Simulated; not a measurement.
Reactions of C₂H₆BBr (`CBCBr`).

Calculated with an electronic-structure code (gas phase, PBE0-D4/def2-TZVP geometries, no zero-point term in ΔE). CCSD(T)/CBS adds triple-zeta CCSD(T) − MP2 to the extrapolated MP2 energy (def2 sets, frozen cores). This one scheme is used for every species, atoms too. Functionals use def2-TZVPP. Open shells (•) are unrestricted, without spin–orbit coupling. Spin–orbit coupling would lower the free atoms: a little for B, C; clearly for Br. Bonds to Br, Ga, Se are less sure, by a few kJ/mol each and by 10 to 20 or more in all where they break to atoms, as the def2 sets lack core-valence functions. Scalar relativity is left out up to krypton. One conformer a species, not always the lowest. Close contacts that the SMILES don't draw, and that count in the energies: Br···B 2.47 Å in `CBCBr`; Br···B 2.32 Å in `BCBr`; Br···B 2.29 Å in `[SiH3]BCBr`.

```
                                                      reaction  ωB97X-V (kcal/mol)  CCSD(T)/CBS(def2) (kcal/mol)
                               `CBCBr` + CH₃SH → `CBCSC` + HBr                -1.9                          -0.7
                                   `CBCBr` + H₂ → `CBr` + `BC`                -1.3                           0.9
                     `CBCBr` + `NC=[Se]` → `CBNC=[Se]` + `CBr`               -24.0                         -24.4
                                    `CBCBr` → Br• + `[CH2]BC`•                68.9                          72.4
                              `CBCBr` → B• + Br• + 2 C• + 6 H•               865.1                         864.3
                                 `CBCBr` + H₂O → `CBO` + `CBr`               -32.2                         -29.5
`CBCBr` + `[OH][Ga]([SH])[SH]` → `C[O][Ga]([SH])[SH]` + `BCBr`                24.1                          25.3
                           `CBCBr` + SiH₄ → `[SiH3]BCBr` + CH₄                 3.2                           2.5
                     `CBCBr` + `N[SiH3]` → `CBN[SiH3]` + `CBr`               -28.9                         -27.8
                                 `CBCBr` + NH₃ → `NBCBr` + CH₄               -34.4                         -33.3
```

Largest T1 diagnostic: 0.017, for `CBNC=[Se]`.

Wall times of runs on species here (2 to 14 atoms): PBE0-D4/def2-TZVPP single point (22 runs), 0.05 to 7 s each on 2 to 4 threads; wB97X-V/def2-TZVPP single point (22 runs), 0.15 to 14 s each on 2 to 4 threads; CCSD(T)/def2-TZVPP single point (22 runs), 0.1 s to 7.4 min each on 2 to 4 threads, plus one NVIDIA H100 GPU for one of the runs; PBE0-D4/def2-TZVP relaxation (22 runs), 0.15 to 87 s each on 2 to 4 threads, plus one NVIDIA H100 GPU for one of the runs; PBE0-D4/def2-TZVP vibrational analysis (20 runs), 0.15 s to 7.5 min each on 2 to 4 threads. They ran on various AMD EPYC, Arm Neoverse and Intel Xeon processors (where recorded). Some hosts and some GPUs were shared, and the program was a development build.
